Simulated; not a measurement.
GeH10Si3, SMILES `[SiH3][GeH]([SiH3])[SiH3]`. The species carries charge 0 and has multiplicity 1.

Cartesian coordinates in Å:
```
Si -1.4244 1.3170 1.1432
Ge -0.1469 0.2907 -0.5809
Si -0.6792 -2.0235 -0.7178
Si 2.1749 0.5657 -0.1436
H -1.1056 2.7662 1.2409
H -2.8797 1.1609 0.8804
H -1.1013 0.6683 2.4420
H -0.4875 0.9643 -1.9266
H -0.3529 -2.6769 0.5778
H -2.1276 -2.2128 -0.9965
H 0.1080 -2.6801 -1.7951
H 2.9885 -0.0765 -1.2099
H 2.5061 -0.0717 1.1587
H 2.5275 2.0086 -0.0725
```

Problem. List the harmonic frequencies (cm⁻¹, unscaled) at PBE0-D4/def2-TZVP. (Best estimate.)

Solution. The calculation gave: 68, 76, 76, 82, 82, 84, 318, 366, 366, 428, 428, 464, 545, 547, 547, 664, 664, 857, 857, 899, 934, 937, 937, 940, 940, 942, 2113, 2213, 2213, 2217, 2226, 2226, 2226, 2229, 2229, 2230.

Problem. Is this a minimum?

Solution. Yes, all 36 modes are real.

Problem. Give the ideal-gas thermochemistry at 298.15 K and 1 bar (rigid rotor, harmonic oscillator; point group C3v, symmetry number 3).

Solution. Zero-point energy 216.4 kJ/mol; H(298) − E = 246.9 kJ/mol; entropy 424.1 J/(mol·K), of which translation 172.7, rotation 112.4, vibration 139.0; G(298) − E = 120.5 kJ/mol. Modes under 100 cm⁻¹ are hindered rotations or soft bends, so the harmonic entropy is rough.

Wall times of runs on this molecule (14 atoms): PBE0-D4/def2-TZVP relaxation, 43 s; PBE0-D4/def2-TZVP vibrational analysis, 6.1 min. They ran on 4 threads of Arm Neoverse V1. The hosts were shared, and the program was a development build.
